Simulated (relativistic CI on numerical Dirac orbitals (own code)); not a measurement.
# Electric-dipole lines of Pa LXIX

Calculated at this level of theory: Dirac-Coulomb-Breit CI, KLI orbitals optimised for each configuration, model QED, unscaled Slater integrals (own radial code, finite nucleus).

CI space (outside the closed core [Ne]): 3s2 3p6 3d5, 3s2 3p5 3d6, 3s2 3p4 3d7, 3s 3p6 3d6, 3p6 3d7, 3s 3p5 3d7, 3s2 3p6 3d4 4s, 3s2 3p6 3d4 4p, 3s2 3p4 3d6 4s, 3s2 3p6 3d4 4d, 3s2 3p4 3d6 4p, 3s2 3p5 3d5 4s, 3s2 3p6 3d4 4f, 3s 3p5 3d6 4s, 3s2 3p5 3d5 4p, 3s 3p5 3d6 4p, 3s2 3p6 3d3 4s2, 3s 3p6 3d5 4s, 3s2 3p6 3d3 4s 4p, 3p6 3d6 4p. Levels of other configurations are missing.

| λ vac (Å) | Lower | Upper | A (s⁻¹) | log gf | S velocity/length |
| --- | --- | --- | --- | --- | --- |
| 8.8689 | 3s2 3p6 3d5 4G_11/2 [12] | 3s2 3p5 3d6 2G°_9/2 [274] | 1.15e+13 | 0.13 | 0.85 |
| 8.9347 | 3s2 3p6 3d5 2I_13/2 [15] | 3s2 3p5 3d6 2H°_11/2 [272] | 2.31e+13 | 0.52 | 0.85 |
| 8.9838 | 3s2 3p5 3d6 2I°_13/2 [57] | 3s2 3p4 3d7 4G_11/2 [354] | 2.37e+13 | 0.54 | 0.87 |
| 8.9844 | 3s2 3p6 3d5 6S_5/2 [2] | 3s2 3p5 3d6 4D°_7/2 [221] | 7.42e+12 | -0.14 | 0.94 |
| 8.9915 | 3s2 3p5 3d6 4I°_15/2 [53] | 3s2 3p4 3d7 4H_13/2 [351] | 2.79e+13 | 0.67 | 0.88 |
| 9.0023 | 3s2 3p6 3d5 2H_11/2 [4] | 3s2 3p5 3d6 2G°_9/2 [222] | 2.03e+13 | 0.39 | 0.86 |
| 9.0168 | 3s2 3p6 3d5 2H_11/2 [30] | 3s2 3p5 3d6 2G°_9/2 [306] | 1.88e+13 | 0.36 | 0.86 |
| 9.0179 | 3s2 3p6 3d5 2H_11/2 [30] | 3s2 3p5 3d6 2H°_11/2 [305] | 2.03e+13 | 0.47 | 0.93 |
| 9.0595 | 3s2 3p6 3d5 2G_9/2 [6] | 3s2 3p5 3d6 2G°_9/2 [222] | 8.69e+12 | 0.03 | 0.93 |
| 9.0735 | 3s2 3p6 3d5 2F_7/2 [8] | 3s2 3p5 3d6 2D°_5/2 [224] | 1.79e+13 | 0.12 | 0.89 |
| 9.0773 | 3s2 3p6 3d5 4G_7/2 [3] | 3s2 3p5 3d6 4D°_7/2 [221] | 8.79e+12 | -0.06 | 0.93 |
| 9.1400 | 3s2 3p6 3d5 2G_9/2 [6] | 3s2 3p5 3d6 4D°_7/2 [221] | 8.35e+12 | -0.08 | 0.86 |
| 9.1956 | 3s2 3p6 3d5 2I_13/2 [15] | 3s2 3p5 3d6 2I°_13/2 [263] | 1.08e+13 | 0.28 | 0.91 |
| 9.8696 | 3s2 3p5 3d6 4G°_11/2 [34] | 3s 3p6 3d6 4F_9/2 [282] | 1.89e+13 | 0.44 | 0.93 |
| 18.417 | 3s2 3p6 3d5 4G_7/2 [3] | 3s2 3p5 3d6 2D°_5/2 [83] | 3.62e+12 | 0.04 | 0.76 |
| 18.418 | 3s2 3p6 3d5 6S_5/2 [2] | 3s2 3p5 3d6 4D°_3/2 [77] | 2.63e+12 | -0.27 | 0.81 |
| 18.436 | 3s2 3p6 3d5 2H_11/2 [4] | 3s2 3p5 3d6 2G°_9/2 [82] | 2.87e+12 | 0.16 | 0.73 |
| 18.489 | 3s2 3p6 3d5 2G_9/2 [6] | 3s2 3p5 3d6 2F°_7/2 [84] | 4.10e+12 | 0.23 | 0.73 |
| 18.499 | 3s2 3p6 3d5 4G_11/2 [12] | 3s2 3p5 3d6 2H°_9/2 [121] | 2.82e+12 | 0.16 | 0.74 |
| 18.586 | 3s2 3p6 3d5 2I_13/2 [15] | 3s2 3p5 3d6 2H°_11/2 [125] | 3.96e+12 | 0.39 | 0.72 |
| 18.601 | 3s2 3p6 3d5 4G_9/2 [14] | 3s2 3p5 3d6 2F°_7/2 [120] | 2.94e+12 | 0.09 | 0.78 |
| 18.603 | 3s2 3p6 3d5 2D_5/2 [1] | 3s2 3p5 3d6 2P°_3/2 [45] | 3.83e+12 | -0.10 | 0.76 |
| 18.641 | 3s2 3p6 3d5 2D_5/2 [1] | 3s2 3p5 3d6 2D°_5/2 [44] | 4.36e+12 | 0.13 | 0.90 |
| 18.922 | 3s2 3p6 3d5 2H_11/2 [4] | 3s2 3p5 3d6 2H°_11/2 [75] | 3.41e+12 | 0.34 | 0.86 |
| 19.210 | 3s2 3p6 3d5 2G_9/2 [6] | 3s2 3p5 3d6 2G°_9/2 [74] | 1.71e+12 | -0.02 | 0.92 |
| 19.244 | 3s2 3p6 3d5 4G_7/2 [3] | 3s2 3p5 3d6 4D°_7/2 [69] | 1.23e+12 | -0.26 | 0.85 |
| 19.305 | 3s2 3p6 3d5 2F_7/2 [8] | 3s2 3p5 3d6 2G°_7/2 [78] | 1.96e+12 | -0.06 | 0.79 |
| 19.421 | 3s2 3p6 3d5 2D_5/2 [1] | 3s2 3p5 3d6 4D°_7/2 [42] | 1.31e+12 | -0.23 | 0.91 |
| 19.550 | 3s2 3p6 3d5 4G_11/2 [12] | 3s2 3p5 3d6 4G°_11/2 [107] | 1.74e+12 | 0.08 | 0.82 |
| 19.601 | 3s2 3p6 3d5 2I_13/2 [15] | 3s2 3p5 3d6 2I°_13/2 [109] | 1.89e+12 | 0.18 | 0.83 |

Terms are leading LS components. Brackets give the number of a level in order of energy, since labels repeat. The list gives strong lines, with weight on those to low levels, among the lowest 400 of 9879 levels, so that lines to higher ones, which can be the strongest, are missing. Levels whose partners in the same complex of configurations lie outside the list can be far off, and so can their lines. Rates are taken at the computed energies, electric ones in the length gauge. A velocity-to-length ratio far from 1 marks an uncertain rate.

At this charge energies of transitions that change n are usually good to better than 1 %, and those within a shell (Δn = 0) to a few per cent.

LS names give the leading component of a level, which can be under half, so a name can repeat, a term be missing and a line seem to break the LS rules.

The calculation behind this took 11 s on one thread (processor not recorded).
